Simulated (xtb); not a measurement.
Cl6Ga2, singlet, geometry from GFN2-xTB (such geometries of metal compounds can be far from the true shape); GFN2-xTB (xtb 6.7.1).

This input is right and runs as meant.

xtb was given this input:
```
$ xtb mol.xyz --gfn 2 --chrg 0 --uhf 0 --json

# file mol.xyz
8

Ga     1.62364379     0.00011826     0.00217099
Ga    -1.62364379    -0.00011826    -0.00217099
Cl    -0.00012367     1.64164477     0.00306662
Cl     2.57654889    -0.00326780     1.85325519
Cl     2.58149517     0.00364351    -1.84635832
Cl     0.00012367    -1.64164477    -0.00306662
Cl    -2.58149517    -0.00364351     1.84635832
Cl    -2.57654889     0.00326780    -1.85325519
```

It converges to -30.14162 Eh.

Edit:
```diff
-$ xtb mol.xyz --gfn 2 --chrg 0 --uhf 0 --json
+$ xtb mol.xyz --gfn 2 --chrg 1 --uhf 0 --json
```

**Question.** What happens when this is run?

**Answer.** The charge was typed as 1. The run ends without an error, but with the wrong result: -29.60138 Eh against -30.14162 Eh for the correct input (339.0 kcal/mol). Signs: gap 5.71 eV in place of 5.56 eV; gradient norm 0.013 Eh/bohr in place of 0.000 Eh/bohr.

Edit:
```diff
-$ xtb mol.xyz --gfn 2 --chrg 0 --uhf 0 --json
+$ xtb mol.xyz --gfn 2 --json
+# file .CHRG
+1
+
```

**Question.** What does the program do after this edit?

**Answer.** A .CHRG file left from another job sets the charge, as no --chrg was typed. The run ends without an error, but with the wrong result: -29.60138 Eh against -30.14162 Eh for the correct input (339.0 kcal/mol). Signs: gap 5.71 eV in place of 5.56 eV; gradient norm 0.013 Eh/bohr in place of 0.000 Eh/bohr.

Edit:
```diff
 8
-
```

**Question.** What does the program do after this edit?

**Answer.** The XYZ file lacks its comment line. The program stops before any SCF cycle: `-1- Error: Atom number missmatch in xyz file`.

Edit:
```diff
-$ xtb mol.xyz --gfn 2 --chrg 0 --uhf 0 --json
+$ xtb mol.xyz --gfn 2 --chrg 0 --uhf 0 --gnf2 --json
```

**Question.** Predict the outcome of the edited job.

**Answer.** An option is misspelt. The program ignores the option; the run is otherwise unchanged.
